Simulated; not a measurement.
Ionisation ladder of phosphorus, from P II to P VII. Each ion is in the ground configuration listed by NIST, and IE = E(next ion) - E(this ion). All-electron calculation, scalar-relativistic Kohn-Sham, PBEsol, spin-polarised, spherical densities, finite nucleus; open shells are filled with parallel spins first; Fermi nuclear charge, rms radius 3.1889 fm. Program: a radial shooting solver on a logarithmic mesh with Libxc functionals.

species	configuration	E (hartree)	IE, Delta-SCF (eV)	IE, NIST (eV)	kind	error (eV)
P II	[Ne] 3s2 3p2	-340.99527	19.819	19.769	semi-emp.	+0.050
P III	[Ne] 3s2 3p1	-340.26692	30.046	30.203	exp.	-0.156
P IV	[Ne] 3s2	-339.16274	51.197	51.444	exp.	-0.247
P V	[Ne] 3s1	-337.28130	65.355	65.025	exp.	+0.330
P VI	[Ne]	-334.87954	220.58	220.43	semi-emp.	+0.2
P VII	[He] 2s2 2p5	-326.77323	263.80	263.6	semi-emp.	+0.2

Reference values: NIST Atomic Spectra Database (exp. = measured, semi-emp. = semi-empirical, theory = theoretical value adopted there). The ionisation energy per charge of the ion left behind rises most, in proportion, at P VI ([Ne]), from 13.071 to 36.764 eV. Against the entries that are not theoretical the mean signed error is 0.0 % and the largest -0.5 %. Open shells are spherical and high-spin; term and fine-structure splittings are not resolved.

Run times: 7 timed runs behind this took 0.06 to 2.8 s of wall time each (median 0.08 s), on one thread (processor not recorded).
